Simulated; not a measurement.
Program: an electronic-structure code.

Input:

```yaml
crystal:
  periodic: [false, false, false]
  atoms:
    - { symbol: "N", position_ang: [-1.544442, 0.453791, -1.047644] }
    - { symbol: B, position_ang: [-0.384679, 0.169148, -0.344287] }
    - { symbol: C, position_ang: [0.369566, -1.050518, 0.281649] }
    - { symbol: Si, position_ang: [1.172984, 0.649102, 0.750154] }
    - { symbol: H, position_ang: [-1.834203, 1.403408, -1.284609] }
    - { symbol: H, position_ang: [-2.187604, -0.270681, -1.379548] }
    - { symbol: H, position_ang: [-0.125055, -1.695323, 1.033767] }
    - { symbol: H, position_ang: [1.008316, -1.650338, -0.397751] }
    - { symbol: H, position_ang: [1.047704, 1.093696, 2.179962] }
    - { symbol: H, position_ang: [2.560611, 0.846616, 0.211406] }
basis:
  gaussian: { orbitals: def2-SVP }
hamiltonian:
  xc: pbe
  dispersion: d4
neb:
  order_check: false
  images: 5
  f_tol: 0.05
  max_iterations: 8
  spring: 0.1
  final_atoms:
    - { symbol: "N", position_ang: [-1.5483942, 0.45487279, -1.0386284] }
    - { symbol: B, position_ang: [-0.37262202, 0.16492031, -0.36352917] }
    - { symbol: C, position_ang: [0.3655484, -1.05239152, 0.28191039] }
    - { symbol: Si, position_ang: [1.17722333, 0.6487064, 0.73941064] }
    - { symbol: H, position_ang: [-2.20777565, -0.26692998, -1.3429846] }
    - { symbol: H, position_ang: [-1.83129082, 1.40383766, -1.28747329] }
    - { symbol: H, position_ang: [-0.13831298, -1.7114291, 1.01493736] }
    - { symbol: H, position_ang: [1.0317639, -1.63508176, -0.38625559] }
    - { symbol: H, position_ang: [1.02632297, 1.13213829, 2.15424357] }
    - { symbol: H, position_ang: [2.58073507, 0.81025792, 0.23146809] }
  initial_path: idpp
  relax_end_points: true
```

Run as:

```bash
$ dft run input.yaml --threads 1 --pin off --max-ram 2048MiB --backend cpu --events-out ev --progress --plain --runs-dir out
```

Question: What happens when this is run?

Answer: The input was rejected before any iteration.

```
Error: invalid value for `basis.gaussian`: such a run doesn't read neb.relax_end_points; remove what it names
```

Timing: the PBE-D4/def2-SVP path search behind this (10 atoms in its input) lasted 0.06 s of wall time on one thread of Intel Xeon at 2.5 GHz (Skylake/Cascade Lake). The host was shared with other jobs. The program was a development build.
